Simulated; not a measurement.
Species: HF2, charge -1, singlet. HF2- (SMILES F.[F-]).
B3LYP-D3(BJ)/def2-TZVP minimum from the program:
```xyz
3

F      0.0000     0.0000    -1.1497
H      0.0000     0.0000     0.0000
F      0.0000     0.0000     1.1497
```
Charge -1, spin multiplicity 1.

Total energies in aug-cc-pVTZ, 16 correlated electrons, 2 frozen orbitals. Open shells are spin-unrestricted; no spin-orbit coupling. Cores are frozen in correlated methods. No relativity.

```tsv
method	program	energy (Eh)	minus CCSDT(Q) (mEh)
HF	unnamed code	-199.57696	594.38
MP2	unnamed code	-200.15774	13.59
CCSD	unnamed code	-200.15210	19.23
CCSD(T)	unnamed code	-200.17064	0.69
CCSDT(Q)	unnamed code	-200.17134	0.00
```

Rough core times of the program's runs on a shared machine: CCSD(T) under 20 s, CCSDT(Q) 20 min.
